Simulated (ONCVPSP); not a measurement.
**Plane-wave convergence, ONCV potential for selenium (Se)**

selenium, optimised norm-conserving Vanderbilt (ONCV), made with ONCVPSP 4.0.1 (PBE, scalar-relativistic). Core [Ar] 3d10, reference 4s2 4p4. Waves: 4s: rc 1.25 bohr, ncon 3, nbas 8, qcut 5.3 1/bohr, 2 projectors, debl 1.4 Ha; 4p: rc 1.95 bohr, ncon 4, nbas 8, qcut 3.7 1/bohr, 2 projectors, debl 1.9 Ha. Local part: polynomial inside 0.80 bohr (lpopt 5, dvloc0 5.5 Ha). Core correction: Teter function, fcfact 6, rcfact 1.05.

Question: For each optimised wave give the share of its norm inside rc, the residual kinetic energy above qcut (Ha) and the cutoffs (Ha) for errors of 10, 1, 0.1 and 0.01 mHa per electron.

Answer:

| wave | norm inside rc | residual KE | 10 mHa | 1 mHa | 0.1 mHa | 0.01 mHa |
| --- | --- | --- | --- | --- | --- | --- |
| 4s | 0.194 | 2.5e-04 | 8.3 | 11.5 | 78.3 | 179.7 |
| s projector 2 | 0.093 | 1.4e-03 | 10.3 | 14.7 | 24.6 | 197.9 |
| 4p | 0.411 | 8.9e-04 | 2.8 | 6.4 | 43.4 | 54.4 |
| p projector 2 | 0.112 | 2.4e-03 | 4.1 | 9.1 | 23.8 | 52.7 |

The occupied waves need 11 Ha and 78 Ha for 1 and 0.1 mHa. Note: ghosts flagged at negative energy: s at -124.0 eV; GHOST(+) flagged for p at 137.6 eV. A true bound ghost makes a file unfit for plane-wave use.

Time and hardware: the ONCVPSP run behind this took 5.2 s of wall time on one thread (processor not recorded).
